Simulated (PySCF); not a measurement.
## Spin-rotation constants: SMILES CCO[SiH2][SiH3], C₂H₁₀OSi₂

Molfile (atoms numbered from 1):
```
C2H10OSi2
     RDKit          3D

 15 14  0  0  0  0  0  0  0  0999 V2000
   -2.3528    1.0140   -0.1280 C   0  0  0  0  0  0  0  0  0  0  0  0
   -1.5883   -0.2778    0.1142 C   0  0  0  0  0  0  0  0  0  0  0  0
   -0.2152   -0.0359    0.0170 O   0  0  0  0  0  0  0  0  0  0  0  0
    1.0104   -1.0848    0.1885 Si  0  0  0  0  0  4  0  0  0  0  0  0
    2.8136    0.2847   -0.1616 Si  0  0  0  0  0  4  0  0  0  0  0  0
   -3.4219    0.8357   -0.0509 H   0  0  0  0  0  0  0  0  0  0  0  0
   -2.0602    1.7592    0.6074 H   0  0  0  0  0  0  0  0  0  0  0  0
   -2.1245    1.3981   -1.1190 H   0  0  0  0  0  0  0  0  0  0  0  0
   -1.8172   -0.6755    1.1107 H   0  0  0  0  0  0  0  0  0  0  0  0
   -1.8768   -1.0363   -0.6241 H   0  0  0  0  0  0  0  0  0  0  0  0
    0.8412   -2.2050   -0.7560 H   0  0  0  0  0  0  0  0  0  0  0  0
    0.9242   -1.7381    1.5079 H   0  0  0  0  0  0  0  0  0  0  0  0
    2.9588    1.3814    0.8018 H   0  0  0  0  0  0  0  0  0  0  0  0
    4.0336   -0.5216   -0.0424 H   0  0  0  0  0  0  0  0  0  0  0  0
    2.8707    0.9099   -1.4874 H   0  0  0  0  0  0  0  0  0  0  0  0
  1  2  1  0
  2  3  1  0
  3  4  1  0
  4  5  1  0
  1  6  1  0
  1  7  1  0
  1  8  1  0
  2  9  1  0
  2 10  1  0
  4 11  1  0
  4 12  1  0
  5 13  1  0
  5 14  1  0
  5 15  1  0
M  END
```

The calculation used PySCF, GIAO B3LYP/pcSseg-1 magnetisability, rotational g tensor and spin-rotation constants, non-relativistic, gas phase. Geometry: GFN2-xTB.

Q: Give the nuclear spin-rotation constants along the inertial axes (H = +C I·J) beside the isotropic shieldings.

A: Rotational constants 6.8999, 1.2916, 1.1298 GHz. A star marks the isotopologue with that one atom substituted, in its own axes.
| atom | isotope | Caa (kHz) | Cbb (kHz) | Ccc (kHz) | mean (kHz) | σ (ppm) |
| --- | --- | --- | --- | --- | --- | --- |
| H6 | 1H | 0.126 | -0.134 | -0.135 | -0.048 | 30.8 |
| H7 | 1H | -0.732 | -0.082 | -0.028 | -0.281 | 30.4 |
| H8 | 1H | -0.732 | -0.082 | -0.028 | -0.281 | 30.3 |
| H9 | 1H | -0.664 | -0.075 | 0.003 | -0.245 | 28.0 |
| H10 | 1H | -0.665 | -0.075 | 0.003 | -0.246 | 28.0 |
| H11 | 1H | -0.587 | -0.046 | -0.001 | -0.211 | 26.6 |
| H12 | 1H | -0.587 | -0.045 | -0.001 | -0.211 | 26.6 |
| H13 | 1H | -0.663 | -0.056 | -0.020 | -0.247 | 28.4 |
| H14 | 1H | 0.065 | -0.088 | -0.117 | -0.046 | 28.8 |
| H15 | 1H | -0.663 | -0.056 | -0.021 | -0.247 | 28.4 |
| C1 | 13C* | 0.986 | 0.185 | 0.196 | 0.456 | 160.3 |
| C2 | 13C* | 1.203 | 0.306 | 0.290 | 0.600 | 114.3 |
| O3 | 17O* | -0.717 | -0.088 | -0.053 | -0.286 | 308.3 |
| Si4 | 29Si* | -3.540 | -0.815 | -0.786 | -1.714 | 365.4 |
| Si5 | 29Si* | -3.417 | -0.673 | -0.550 | -1.547 | 456.7 |

For the geometry as given, no vibrational averaging.

Q: How do the rotational constants and the g tensor change when H6, H7, H8, H9, H10, H11, H12, H13, H14, H15 are replaced by deuterium?

A: Constants 5.0521, 1.0860, 0.9518 GHz; g -0.0403, -0.0103, -0.0104, against -0.0551, -0.0121, -0.0123 before.

Cost: the PySCF run behind this (15 atoms in its input) took 17 s of wall time on one thread of Intel Xeon Platinum 8375C, with a peak memory of 0.74 GiB. The host was shared, so the time is rough.
